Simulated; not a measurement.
Bh III, configuration [Rn] 5f14 6d3 7s1 7p1 (not the ground configuration).

All-electron calculation, Dirac Kohn-Sham, PBE, spin-unpolarised, spherical densities, finite nucleus; open shells are shared between the two j in proportion to 2j + 1; Fermi nuclear charge, rms radius 5.97 fm (estimated from 0.836 A^(1/3) + 0.57 fm). Program: a radial shooting solver on a logarithmic mesh with Libxc functionals.

Energy parts (hartree):
part                        energy
total                  -41791.3461
kinetic                 56861.2291
electron-nucleus      -113069.5383
Hartree                 15056.8786
exchange-correlation     -639.9156

Orbitals (lengths in bohr, moments of r in powers of bohr; r(max) is where P^2 peaks; r(90%) holds 90 % of the orbital's charge):
1s1/2: occ. 2; eigenvalue (hartree) -6220.539; <r^2> 0.0001652; <1/r> 166.1; r(90%) 0.0202; r(max) 0.005945
2s1/2: occ. 2; eigenvalue (hartree) -1236.823; <r^2> 0.002367; <1/r> 43.79; r(90%) 0.0706; r(max) 0.03779
2p1/2: occ. 2; eigenvalue (hartree) -1202.272; <r^2> 0.001554; <1/r> 44.12; r(90%) 0.0600; r(max) 0.02538
2p3/2: occ. 4; eigenvalue (hartree) -893.9298; <r^2> 0.002704; <1/r> 27.22; r(90%) 0.0767; r(max) 0.03652
3s1/2: occ. 2; eigenvalue (hartree) -327.4085; <r^2> 0.01551; <1/r> 15.53; r(90%) 0.172; r(max) 0.1081
3p1/2: occ. 2; eigenvalue (hartree) -310.7932; <r^2> 0.01364; <1/r> 15.52; r(90%) 0.164; r(max) 0.09875
3p3/2: occ. 4; eigenvalue (hartree) -237.0323; <r^2> 0.01962; <1/r> 11.02; r(90%) 0.195; r(max) 0.1204
3d3/2: occ. 4; eigenvalue (hartree) -210.9774; <r^2> 0.01443; <1/r> 10.92; r(90%) 0.173; r(max) 0.09142
3d5/2: occ. 6; eigenvalue (hartree) -197.6628; <r^2> 0.01597; <1/r> 10.19; r(90%) 0.181; r(max) 0.09685
4s1/2: occ. 2; eigenvalue (hartree) -91.40661; <r^2> 0.07005; <1/r> 6.637; r(90%) 0.357; r(max) 0.2393
4p1/2: occ. 2; eigenvalue (hartree) -83.42081; <r^2> 0.06836; <1/r> 6.548; r(90%) 0.355; r(max) 0.2338
4p3/2: occ. 4; eigenvalue (hartree) -62.80296; <r^2> 0.09293; <1/r> 5.015; r(90%) 0.412; r(max) 0.2739
4d3/2: occ. 4; eigenvalue (hartree) -50.31262; <r^2> 0.08905; <1/r> 4.846; r(90%) 0.411; r(max) 0.2601
4d5/2: occ. 6; eigenvalue (hartree) -46.82614; <r^2> 0.09623; <1/r> 4.585; r(90%) 0.426; r(max) 0.2707
4f5/2: occ. 6; eigenvalue (hartree) -30.38904; <r^2> 0.08406; <1/r> 4.363; r(90%) 0.412; r(max) 0.2230
4f7/2: occ. 8; eigenvalue (hartree) -29.38407; <r^2> 0.08727; <1/r> 4.265; r(90%) 0.419; r(max) 0.2275
5s1/2: occ. 2; eigenvalue (hartree) -23.01015; <r^2> 0.2769; <1/r> 3.047; r(90%) 0.700; r(max) 0.4805
5p1/2: occ. 2; eigenvalue (hartree) -19.54806; <r^2> 0.2902; <1/r> 2.941; r(90%) 0.721; r(max) 0.4868
5p3/2: occ. 4; eigenvalue (hartree) -13.88340; <r^2> 0.3935; <1/r> 2.345; r(90%) 0.840; r(max) 0.5641
5d3/2: occ. 4; eigenvalue (hartree) -8.83143; <r^2> 0.4568; <1/r> 2.134; r(90%) 0.917; r(max) 0.5883
5d5/2: occ. 6; eigenvalue (hartree) -8.01087; <r^2> 0.4961; <1/r> 2.026; r(90%) 0.956; r(max) 0.6112
5f5/2: occ. 6; eigenvalue (hartree) -2.22383; <r^2> 0.7906; <1/r> 1.598; r(90%) 1.26; r(max) 0.6805
5f7/2: occ. 8; eigenvalue (hartree) -2.07330; <r^2> 0.8339; <1/r> 1.554; r(90%) 1.29; r(max) 0.6946
6s1/2: occ. 2; eigenvalue (hartree) -4.38121; <r^2> 1.238; <1/r> 1.309; r(90%) 1.49; r(max) 0.9780
6p1/2: occ. 2; eigenvalue (hartree) -3.23384; <r^2> 1.460; <1/r> 1.193; r(90%) 1.63; r(max) 1.039
6p3/2: occ. 4; eigenvalue (hartree) -2.20006; <r^2> 2.143; <1/r> 0.9408; r(90%) 1.98; r(max) 1.241
6d3/2: occ. 1.2; eigenvalue (hartree) -0.94051; <r^2> 3.933; <1/r> 0.6893; r(90%) 2.77; r(max) 1.547
6d5/2: occ. 1.8; eigenvalue (hartree) -0.86168; <r^2> 4.414; <1/r> 0.6470; r(90%) 2.93; r(max) 1.634
7s1/2: occ. 1; eigenvalue (hartree) -0.90835; <r^2> 7.102; <1/r> 0.5060; r(90%) 3.59; r(max) 2.276
7p1/2: occ. 0.333333; eigenvalue (hartree) -0.65604; <r^2> 9.692; <1/r> 0.4298; r(90%) 4.23; r(max) 2.621
7p3/2: occ. 0.666667; eigenvalue (hartree) -0.52180; <r^2> 13.76; <1/r> 0.3559; r(90%) 5.02; r(max) 3.158

The highest occupied level is 7p3/2 at -14.199 eV. The electron density at the nucleus is 2.244e+07 e/bohr^3. The density falls to 0.001 e/bohr^3 at r = 4.44 bohr.

Run time: the run behind this took 0.34 s (wall time) on one thread (processor not recorded).
